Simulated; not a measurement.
Q: All-electron atom: Bk82+ in [Ne] 3s2 3p3. Calculated with a radial shooting solver on a logarithmic mesh with Libxc functionals: scalar-relativistic Kohn-Sham, PBE, spin-polarised, spherical densities, finite nucleus; open shells are filled with parallel spins first (spin-orbit coupling, left out, can overturn this in heavy ions); Fermi nuclear charge, rms radius 5.82 fm (estimated from 0.836 A^(1/3) + 0.57 fm). Some entries of the table are withheld. Estimate them.

orbital,occ.,eigenvalue (hartree),<r^2> (bohr^2),<r> (bohr)
1s up,1,-5146.620,0.0002245,0.01259
1s down,1,-5146.019,0.0002245,0.01259
2s up,1,-1208.771,0.003269,0.05238
2s down,1,-1208.338,0.003267,0.05237
2p up,3,-1038.174,0.002984,0.04937
2p down,3,-1037.569,0.002982,0.04936
3s up,1,-484.4166,(1),(2)
3s down,1,-482.4992,(3),(4)
3p up,3,-435.5149,0.01980,0.1307
3p down,0,-433.6228,0.01984,0.1308
3d up,0,-404.4246,0.01573,0.1169
3d down,0,-402.8513,0.01572,0.1168
4s up,0,-256.0329,0.06559,(5)
4s down,0,-255.2769,0.06577,(6)

A: 
(1) 3s up <r^2> (bohr^2): 0.01882
(2) 3s up <r> (bohr): 0.1283
(3) 3s down <r^2> (bohr^2): 0.01884
(4) 3s down <r> (bohr): 0.1283
(5) 4s up <r> (bohr): 0.2411
(6) 4s down <r> (bohr): 0.2414

Timing: the run behind this took 0.11 s of wall time on one thread (processor not recorded).
